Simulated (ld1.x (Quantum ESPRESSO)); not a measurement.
neptunium (Np): TM pseudisation with PBE, scalar-relativistic reference atom.

Np, norm-conserving Troullier–Martins (Kleinman–Bylander form), made with ld1.x (Quantum ESPRESSO) 7.5 (PBE, scalar-relativistic). Core [Xe] 4f14 5d10, reference 5f4 6s2 6p6 6d1 7s0 7p0 (charge +2). Waves: 6s (bound): rc 2.20 bohr; 6d (bound): rc 3.10 bohr; 5f (bound): rc 1.20 bohr; 6p (bound): rc 3.05 bohr. Local part: the p channel. Core correction: none.

Calculated quality:

```json
{
  "Cutoffs needed": "140 Ry and 160 Ry (the cutoffs (Ry, on a coarse ladder) from which the occupation-weighted sum of valence levels, in a spherical-Bessel basis at the reference potential, stays within 10 and 1 mRy of its value at 400 Ry)",
  "Ghost test": "ghost states, extra bound levels that the all-electron valence spectrum of the same l lacks: s at -21.9 eV, p at -10.7 eV; a true bound ghost makes a file unfit for plane-wave use (spherical-Bessel basis up to 400 Ry, 20 bohr box)",
  "Configuration tests": "6 of 7 tests not solved or not reliable; not counted: 5f4 6s2 6p5 6d1 7s2 7p0 (solver errors, printed error -1553 eV); 5f4 6s2 6p6 6d1 7s2 7p0 (solver errors, printed error -1459 eV); 5f3 6s2 6p6 6d2 7s2 7p0 (solver errors, printed error -1266 eV); 3 more"
}
```

Generation and tests took about 2.8 s on one core of a shared server CPU.
